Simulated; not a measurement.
Calculated with an electronic-structure code (gas phase, PBE0-D4/def2-TZVP geometries, no zero-point term in ΔE). CCSD(T)/CBS is the MP2 limit (def2-TZVPP, def2-QZVPP) plus CCSD(T) − MP2 in def2-TZVPP, frozen cores. Each species was taken in one conformer, which may not be the lowest.

`C=C(C)CC(C)C` → `C[C@@H]1CC[C@H](C)C1`  (isomerisation)

`C=C(C)CC(C)C`:

```xyz
21

C     1.467    1.154   -1.557
C     0.542    1.236   -0.606
C     0.604    2.272    0.471
C    -0.624    0.282   -0.564
C    -0.276   -1.116   -0.038
C    -1.503   -2.014   -0.087
C     0.313   -1.078    1.363
H     2.319    1.824   -1.580
H     1.403    0.414   -2.347
H     0.577    1.813    1.464
H     1.504    2.884    0.395
H    -0.267    2.934    0.413
H    -1.041    0.174   -1.570
H    -1.422    0.701    0.061
H     0.484   -1.531   -0.710
H    -1.916   -2.071   -1.098
H    -1.263   -3.030    0.237
H    -2.289   -1.633    0.572
H     0.545   -2.086    1.715
H     1.236   -0.494    1.395
H    -0.395   -0.636    2.072
```

`C[C@@H]1CC[C@H](C)C1`:

Z-matrix (Å, degrees):
```
C
C 1 1.515
H 1 1.095 2 110.6
H 1 1.093 2 111.4 3 -119.7
H 1 1.093 2 111.6 3 119.9
C 2 1.537 1 114.1 3 60.0
C 2 1.524 1 115.0 3 -59.0
H 2 1.098 1 108.5 3 -179.3
C 6 1.541 2 106.2 1 -150.2
H 6 1.094 2 109.3 1 -31.1
H 6 1.092 2 111.7 1 86.5
C 7 1.524 2 103.7 1 165.4
H 7 1.099 2 109.6 1 48.4
H 7 1.094 2 113.3 1 -71.4
H 9 1.095 6 110.4 2 118.5
H 9 1.092 6 112.8 2 -122.6
C 12 1.515 7 115.0 2 -165.4
H 12 1.098 7 107.4 2 73.7
H 17 1.093 12 111.6 7 -61.0
H 17 1.093 12 111.4 7 178.6
H 17 1.095 12 110.6 7 59.0
```

```json
{"species": "`C=C(C)CC(C)C`", "HF/CBS(def2) energy (Eh)": "-273.32803"}
{"species": "`C[C@@H]1CC[C@H](C)C1`", "HF/CBS(def2) energy (Eh)": "-273.34796"}
```

Work out ΔE.

ΔE = (-273.34796) − (-273.32803) = -0.01993 Eh = -52.3 kJ/mol. CCSD(T)/CBS gives -60.7 kJ/mol.

Largest T1 diagnostic among the species: 0.009.

Leaving LDA and LC-ωPBE aside and taking each functional with its dispersion term where it has one, the values, not all of them listed here, spread over 42.7 kJ/mol, from PBE-QIDH to BLYP-D4. LDA lies −21.3 kJ/mol from PBE without D4. From PBE to PBE0 (25 % exact exchange), in def2-TZVPP and without D4, ΔE moves by −12.2 kJ/mol. At CCSD(T), def2-SVP lies −5.9 kJ/mol from the extrapolated value and def2-TZVPP −1.4 kJ/mol.

Wall times of runs on species here (21 atoms): BLYP-D4/def2-TZVPP single point (2 runs), 3.5 to 4.2 s each; PBE0-D4/def2-TZVPP single point (2 runs), 4.2 to 6 s each; CCSD(T)/def2-SVP single point (2 runs), 5.5 to 6.5 s each; MP2/def2-QZVPP single point (2 runs), 8 to 20 s each; CCSD(T)/def2-TZVPP single point (2 runs), 21 to 30 s each; PBE0-D4/def2-TZVP relaxation (2 runs), 27 to 35 s each. They ran on one NVIDIA H100 GPU, with 2 threads of AMD EPYC 7R13. The hosts and some GPUs were shared, so the times are rough. The program was a development build.
